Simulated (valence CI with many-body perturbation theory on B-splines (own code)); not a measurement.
Values are calculated unless marked as measured or tabulated.
**From CI to CI+MBPT in Rn21+**

Method: configuration interaction combined with many-body perturbation theory (CI+MBPT): five valence electrons over a frozen Dirac-Fock core [Kr] 4d10 4f14, radial functions for each j: 9 s, 9 p, 8 d, 6 f, 3 g, 1 h, with the one-electron correlation potential Σ1 (screened to all orders), the two-electron term Σ2, the three-electron term Σ3, Breit, model QED; selected single and double excitations, second order for the rest (own B-spline code, finite nucleus).

No measured levels were compared; by estimate levels hold to about 250 cm⁻¹ or 0.2 % of their energy and the worst to 1 %, as in measured heavy ions of charge 2 to 7; those with d or f electrons hold less well. The list stops below the first excitations out of the core.

Each rung adds one term. CI alone is the Dirac-Coulomb CI over the frozen core; QED comes last and gives the full result, which names the levels. Energies are above (5s^2 5p1/2^2 5p3/2) J=3/2 on the same rung, in cm⁻¹.

Levels are named by their leading jj configuration (3d3/2^4 stands for four electrons in 3d with j = 3/2), which in mixed levels can hold well under half, so a name can repeat and another be missing.

```
                     Level  CI alone     Σ1     Σ2    Σ3  Breit   QED    Full
(5s^2 5p1/2 5p3/2^2) J=3/2    304803  +4583  +3724  +234  -3636  +255  309962
(5s^2 5p1/2 5p3/2^2) J=5/2    328829  +4626  +2904   +93  -3672  +253  333033
(5s^2 5p1/2 5p3/2^2) J=1/2    359033  +4681  +1883   +18  -3608  +250  362257
      (5s^2 5p3/2^3) J=3/2    668461  +9271  +5618  +164  -7231  +489  676773
(5s^2 5p1/2^2 5d3/2) J=3/2    674056  +3758  +2275   -70  -1220  -843  677958
```

The middle columns are the shifts that each term adds.

(1) How does the ionisation energy move along the ladder, and which term matters most?

Answers

(1) CI alone 557.84, + Σ1 559.91, + Σ2 560.59, + Σ3 560.44, + Breit 560.04, + QED 559.99 eV. The largest step is Σ1, 2.07 eV. NIST lists 580 ± 30 eV (theoretical).

The run behind this needed 2.1 min on one thread of Arm Neoverse V1. The host was shared with other jobs, which can slow a run.
